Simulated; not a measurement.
Values are calculated unless marked as measured or tabulated.
All-electron atom: the thorium ion Th+ in [Rn] 6d2 7p1 (not the ground configuration). Code: a radial shooting solver on a logarithmic mesh with Libxc functionals. Model: Dirac Kohn-Sham, PBEsol, spin-unpolarised, spherical densities, finite nucleus; open shells fill j = l - 1/2 first; Fermi nuclear charge, rms radius 5.7848 fm.

X-ray form factor f0, the Fourier transform of the density (f0(0) = 89):

sin(theta)/lambda (1/angstrom),f0 (electrons)
0.05,87.441
0.1,83.768
0.15,79.429
0.2,75.049
0.25,70.848
0.3,66.945
0.4,60.114
0.5,54.305
0.6,49.206
0.8,40.786
1,34.398
1.25,28.269
1.5,23.461
2,17.169

Time and hardware: the calculation behind this took 0.19 s on one thread (processor not recorded).
